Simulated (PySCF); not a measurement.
The aim was a calculation of H3Al (SMILES [AlH3]), singlet, at a GFN2-xTB geometry (such geometries of metal compounds can be far from the true shape) with MP2/3-21G (PySCF).

Here is a job for PySCF.
```python
from pyscf import gto, scf, mp

mol = gto.Mole()
mol.atom = '''
Al   -0.00000000   -0.00000000   -0.00000000
H     0.64279377   -0.45514932    1.33855567
Hh    -0.27575805    1.50677855   -0.25622634
H    -0.36703572   -1.05162922   -1.08232933
'''
mol.basis = '3-21g'
mol.verbose = 4
mol.build()

mf = scf.RHF(mol)
mf.kernel()

pt = mp.MP2(mf)
pt.kernel()
print('E(MP2) = %.10f' % pt.e_tot)
mf.analyze()
```

What the program printed (banner, timings and long lists left out):

```
Traceback (most recent call last):
  File "input.py", line 12, in <module>
  File "site-packages/pyscf/gto/mole.py", line 2558, in build
  File "site-packages/pyscf/gto/mole.py", line 394, in format_atom
  File "site-packages/pyscf/gto/mole.py", line 394, in <listcomp>
  File "site-packages/pyscf/gto/mole.py", line 373, in str2atm
  File "site-packages/pyscf/data/elements.py", line 1218, in _atom_symbol
RuntimeError: Unsupported atom symbol HH
```

Question: What went wrong, and how is it mended?

Answer: The element symbol of atom 3 was typed as Hh. The program stops before any SCF cycle: `RuntimeError: Unsupported atom symbol HH`. Mend: type H.
```diff
-Hh    -0.27575805    1.50677855   -0.25622634
+    H    -0.27575805    1.50677855   -0.25622634
```
The mended run converges to -242.32802 Eh.
